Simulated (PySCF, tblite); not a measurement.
Isomers of C8H16N2. Computed values, GFN2-xTB/tblite, gas phase, harmonic and unscaled. This tight-binding method is rough: wavenumbers can miss measured ones by several per cent, in bad cases by 10 to 20. One conformer each.

Electronic energies: PBE0/pcSseg-1 single points on the GFN2-xTB geometries (PySCF, gas phase).

```csv
SMILES,"electronic energy, lowest = 0 (kcal/mol)"
C=C/C(CC(C)(C)C)=N/N,14.6
CCNN(C1CC1)C1CC1,45.9
CC(C)C1=NN(C)C[C@H]1C,0.0
CC/C(C)=N/N=C/C(C)C,11.2
```

Task: How do GFN2-xTB zero-point energies change the relative energies?

Result: 
| SMILES | ZPE (kcal/mol) | of it from modes above 1550 cm⁻¹ | electronic (kcal/mol) | with ZPE, lowest = 0 (kcal/mol) | lowest mode (cm⁻¹) | rings |
| --- | --- | --- | --- | --- | --- | --- |
| CC(C)C1=NN(C)C[C@H]1C | 144.1 | 70.9 | 0.0 | 0.0 | 11 | 1 |
| CC/C(C)=N/N=C/C(C)C | 142.3 | 73.8 | 11.2 | 9.4 | 32 | 0 |
| C=C/C(CC(C)(C)C)=N/N | 142.9 | 75.1 | 14.6 | 13.4 | 31 | 0 |
| CCNN(C1CC1)C1CC1 | 143.6 | 69.7 | 45.9 | 45.5 | 52 | 2 |

The zero-point energies span 1.8 kcal/mol, from `CC/C(C)=N/N=C/C(C)C` to `CC(C)C1=NN(C)C[C@H]1C`. The order is unchanged.

Task: And how do the electronic energies of GFN2-xTB itself compare?

Result: `CC(C)C1=NN(C)C[C@H]1C` 0.0; `CC/C(C)=N/N=C/C(C)C` 16.7; `C=C/C(CC(C)(C)C)=N/N` 33.8; `CCNN(C1CC1)C1CC1` 44.6 kcal/mol, lowest = 0. Against the energies above, taken from the same isomer `CC(C)C1=NN(C)C[C@H]1C`, the largest difference is 19.2 kcal/mol.

Task: What do entropy and thermal enthalpy add at 298.15 K and 1 bar (rigid rotor, harmonic oscillator, one conformer each)?

Result: 
| SMILES | point group | symmetry number | S (cal/(mol K)) | H − H(0) (kcal/mol) | ZPE + H − H(0) − TS (kcal/mol) |
| --- | --- | --- | --- | --- | --- |
| CC/C(C)=N/N=C/C(C)C | C1 | 1 | 116.1 | 8.94 | 116.6 |
| C=C/C(CC(C)(C)C)=N/N | C1 | 1 | 106.1 | 8.24 | 119.5 |
| CCNN(C1CC1)C1CC1 | C1 | 1 | 105.9 | 7.76 | 119.8 |

Not tabulated: `CC(C)C1=NN(C)C[C@H]1C` (lowest mode only 11 cm⁻¹).

Wall-clock times with 26 atoms in the input, where recorded: PBE0/pcSseg-1 NMR shielding in PySCF (4 runs), 66 s to 2.8 min each. They ran on one thread of Arm Neoverse V1 (where recorded). Some hosts were shared with other jobs.
